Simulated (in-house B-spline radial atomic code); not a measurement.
# Removing one electron from Th LXXIII (Th72+)

Closed shell [Ne] 3s2 3p6. Computed with a B-spline radial code for spherical atoms: Koopmans values of Dirac-Hartree-Fock plus a diagonal self-energy, in second order or with its direct term screened (direct RPA, with the hole-particle interaction, or full time-dependent Hartree-Fock), linearised in energy; no-pair Dirac-Coulomb Hamiltonian, finite nucleus. Shifts add to the Koopmans value (the ΔSCF shift is orbital relaxation alone); the final value takes TDHF screening with Breit and QED.

Command:
```bash
python run_mb.py task.json out
```
Settings (nuclear radius in fm, box in bohr, cutoff in hartree):
```
basis_form          2
Z                   90
core_configuration  [Ne] 3s2 3p6
rms_radius          5.7848
mass_number         232
speed_of_light      137.036
box_radius          1.975
lmax                7
intervals           55
virtual_cutoff      32400.0
```

Time taken, with all properties: 6.5 s on 1 thread of AMD EPYC 7R43 64-Core Processor, with other jobs on the host.

Energies in eV:

```json
{"subshell": "3p3/2", "Koopmans": "9230.71", "ΔSCF shift": "-1.095", "second order": "?", "direct RPA": "?", "hole-particle": "?", "TDHF": "?", "Breit + QED": "?", "final": "?"}
```

Problem. What does the self-energy do to 3p3/2?

Solution. It shifts the removal energy by 2.098 eV in second order, 1.645 with direct RPA, 1.881 with the hole-particle term and 1.971 with TDHF screening (quasi-particle weight 0.997); Breit and QED add -12.998 eV. The final value is 9219.68 eV, against 9220 ± 70 eV (NIST, tabulated theory).
